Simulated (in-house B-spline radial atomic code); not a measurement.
Orbital energies and mean radii along the 40-electron series, configuration [Kr] 4d4. The effective charge is n√(-2ε), a non-relativistic measure. Computed with a B-spline radial code for spherical atoms: Dirac-Hartree-Fock, average of the configuration, finite nuclei.

For ions that NIST doesn't list, the configuration is carried over from the isoelectronic series.

```json
{"ion": "No62+", "Z": "102", "energy of 3p3/2 (Eh)": "-340.78", "mean radius of 3p3/2 (bohr)": "0.13507", "energy of 3d3/2 (Eh)": "-317.04", "mean radius of 3d3/2 (bohr)": "0.11587", "energy of 4p1/2 (Eh)": "-185.75", "mean radius of 4p1/2 (bohr)": "0.24593", "effective charge of 3p3/2": "78.32"}
{"ion": "Lr63+", "Z": "103", "energy of 3p3/2 (Eh)": "-349.95", "mean radius of 3p3/2 (bohr)": "0.13342", "energy of 3d3/2 (Eh)": "-325.88", "mean radius of 3d3/2 (bohr)": "0.11439", "energy of 4p1/2 (Eh)": "-191.7", "mean radius of 4p1/2 (bohr)": "0.24193", "effective charge of 3p3/2": "79.367"}
{"ion": "Rf64+", "Z": "104", "energy of 3p3/2 (Eh)": "-359.25", "mean radius of 3p3/2 (bohr)": "0.1318", "energy of 3d3/2 (Eh)": "-334.84", "mean radius of 3d3/2 (bohr)": "0.11294", "energy of 4p1/2 (Eh)": "-197.78", "mean radius of 4p1/2 (bohr)": "0.23802", "effective charge of 3p3/2": "80.415"}
{"ion": "Db65+", "Z": "105", "energy of 3p3/2 (Eh)": "-368.69", "mean radius of 3p3/2 (bohr)": "0.13022", "energy of 3d3/2 (Eh)": "-343.93", "mean radius of 3d3/2 (bohr)": "0.11152", "energy of 4p1/2 (Eh)": "-204", "mean radius of 4p1/2 (bohr)": "0.23418", "effective charge of 3p3/2": "81.464"}
{"ion": "Sg66+", "Z": "106", "energy of 3p3/2 (Eh)": "-378.25", "mean radius of 3p3/2 (bohr)": "0.12867", "energy of 3d3/2 (Eh)": "-353.15", "mean radius of 3d3/2 (bohr)": "0.11013", "energy of 4p1/2 (Eh)": "-210.36", "mean radius of 4p1/2 (bohr)": "0.23041", "effective charge of 3p3/2": "82.514"}
{"ion": "Bh67+", "Z": "107", "energy of 3p3/2 (Eh)": "-387.95", "mean radius of 3p3/2 (bohr)": "0.12715", "energy of 3d3/2 (Eh)": "-362.5", "mean radius of 3d3/2 (bohr)": "0.10877", "energy of 4p1/2 (Eh)": "-216.86", "mean radius of 4p1/2 (bohr)": "0.22671", "effective charge of 3p3/2": "83.565"}
{"ion": "Hs68+", "Z": "108", "energy of 3p3/2 (Eh)": "-397.77", "mean radius of 3p3/2 (bohr)": "0.12567", "energy of 3d3/2 (Eh)": "-371.98", "mean radius of 3d3/2 (bohr)": "0.10744", "energy of 4p1/2 (Eh)": "-223.51", "mean radius of 4p1/2 (bohr)": "0.22307", "effective charge of 3p3/2": "84.616"}
{"ion": "Mt69+", "Z": "109", "energy of 3p3/2 (Eh)": "-407.74", "mean radius of 3p3/2 (bohr)": "0.12421", "energy of 3d3/2 (Eh)": "-381.59", "mean radius of 3d3/2 (bohr)": "0.10614", "energy of 4p1/2 (Eh)": "-230.31", "mean radius of 4p1/2 (bohr)": "0.2195", "effective charge of 3p3/2": "85.669"}
{"ion": "Ds70+", "Z": "110", "energy of 3p3/2 (Eh)": "-417.83", "mean radius of 3p3/2 (bohr)": "0.12278", "energy of 3d3/2 (Eh)": "-391.33", "mean radius of 3d3/2 (bohr)": "0.10486", "energy of 4p1/2 (Eh)": "-237.26", "mean radius of 4p1/2 (bohr)": "0.21598", "effective charge of 3p3/2": "86.723"}
{"ion": "Rg71+", "Z": "111", "energy of 3p3/2 (Eh)": "-428.06", "mean radius of 3p3/2 (bohr)": "0.12138", "energy of 3d3/2 (Eh)": "-401.2", "mean radius of 3d3/2 (bohr)": "0.10361", "energy of 4p1/2 (Eh)": "-244.38", "mean radius of 4p1/2 (bohr)": "0.21252", "effective charge of 3p3/2": "87.778"}
```

Question: How does the screening of 3p3/2 change?

Answer: Z less the effective charge goes from 23.68 at Z = 102 to 23.22 at Z = 111.

Time and hardware: 10 timed runs behind this took 0.4 to 0.73 s of wall time each (median 0.58 s), on one thread (processor not recorded).
